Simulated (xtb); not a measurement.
C$_{2}$HF$_{3}$O$_{2}$, charge -1, doublet, at the geometry of the source list (a state made from the parent by changing its charge; the spin is typed, not shown lowest). Base run: GFN2-xTB (xtb).

The xtb input:
```
$ xtb mol.xyz --gfn 2 --chrg -1 --uhf 1 --json

# file mol.xyz
8

O      1.24100000    -0.78730000     0.34200000
C      0.60540000     0.29700000    -0.04900000
O      1.08720000     1.34450000    -0.34540000
C     -0.93040000     0.01890000    -0.07510000
F     -1.37440000    -0.33420000     1.13520000
F     -1.61140000     1.09280000    -0.46180000
F     -1.22270000    -0.97700000    -0.91730000
H      2.20530000    -0.65460000     0.37150000
```

Variants of this job, named by their change:

```json
[
 {"change": "base", "ΔE vs base (kcal/mol)": "0.000", "SCF cycles": "11"},
 {"change": "charge = -2; multiplicity = 1", "ΔE vs base (kcal/mol)": "114.6", "SCF cycles": "11"},
 {"change": "charge = -1; multiplicity = 6", "ΔE vs base (kcal/mol)": "642.7", "SCF cycles": "22"},
 {"change": "charge = 0; multiplicity = 3", "ΔE vs base (kcal/mol)": "212.0", "SCF cycles": "11"},
 {"change": "charge = 0; multiplicity = 1", "ΔE vs base (kcal/mol)": "90.5", "SCF cycles": "10"},
 {"change": "charge = -1; multiplicity = 4", "ΔE vs base (kcal/mol)": "277.3", "SCF cycles": "11"},
 {"change": "charge = 1; multiplicity = 2", "ΔE vs base (kcal/mol)": "479.4", "SCF cycles": "10"}
]
```

All states are at the same geometry, so the differences are vertical. In GFN-xTB differences between charges lack an empirical shift and aren't ionisation energies, and spin states lack spin polarisation.
